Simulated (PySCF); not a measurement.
A species of formula C6H9Br has this rotational fingerprint, computed with PySCF, PBE0-D3(BJ)/def2-SVP geometry optimisation, gas phase:

| Property | Result |
| --- | --- |
| Rotational constants | A = 2298, B = 1057, C = 754.4 MHz |
| Dipole components | \|μa\| = 1.94 D, \|μb\| = 0.38 D, \|μc\| = 0.23 D |
| Inertial defect | -28.21 u·Å² |
| κ | -0.61 |

Question: Which candidate fits, each taken in the one conformer that was computed?
A. `[CH2:1]=[C:2]([Br:3])[C:4](=[CH2:5])[CH2:6][CH3:7]` with C1–C2–C4–C5 174°, C2–C4–C6–C7 -76°
B. `[CH2:1]=[C:2]1[C@@H:3]([Br:4])[C@@H:5]1[CH2:6][CH3:7]` with C3–C5–C6–C7 84°
C. `C[C@@H]1C=C[C@]1(C)Br`

Answer: B. It is C=C1[C@@H](Br)[C@@H]1CC, an asymmetric top, point group C1. The candidates at the same level (rigid rotor, commonest isotopes):

```
                 SMILES  A (MHz)  B (MHz)  C (MHz)  μa (D)  μb (D)  μc (D)  Δ (u·Å²)  point group           rotor
         C=C(Br)C(=C)CC     3563    957.9    816.1    1.69    0.32    0.21    -50.10           C1  asymmetric top
C=C1[C@@H](Br)[C@@H]1CC     2298     1057    754.4    1.94    0.38    0.23    -28.21           C1  asymmetric top
  C[C@@H]1C=C[C@]1(C)Br     2582     1426     1204    2.00    0.62    0.39   -130.33           C1  asymmetric top
```

`C[C@@H]1C=C[C@]1(C)Br` has C 60 % too high; `C=C(Br)C(=C)CC` has A 55 % too high. No structure here is proved a minimum.

Run times: 3 timed runs behind this (PBE0-D3(BJ)/def2-SVP geometry optimisation; inputs of 16 atoms) took 49 s to 2.7 min of wall time each, on one thread (processor not recorded).
